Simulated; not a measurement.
Results at the PBE0-D4/def2-TZVP geometry: vertical ionisation energy (CCSD(T)/CBS(def2)) 9.33 eV; HOMO energy (PBE0/def2-TZVPP) -7.02 eV; HOMO energy (PBE/def2-TZVPP) -5.92 eV.

Each molecule was computed in one conformer, which needn't be the lowest.

(1) Which molecule gave them?
A. `[B]Cl`
B. `COC(=O)C1CC1`
C. `CC[C@@H]1CCC[C@H]1C`
D. `C=C(C)C(CC)CC`

Answers

(1) D. The others give `CC[C@@H]1CCC[C@H]1C`: 10.69, -8.43, -7.12; `[B]Cl`: 10.23, -7.46, -6.24; `COC(=O)C1CC1`: 10.30, -7.76, -6.12.

Wall times of runs on species here: PBE0-D4/def2-TZVP vibrational analysis (2 runs), 3.4 s to 4.7 min each. They ran on 2 threads of AMD EPYC 7R13, plus one NVIDIA H100 GPU for one of the runs. Shared hosts and GPUs; development build.
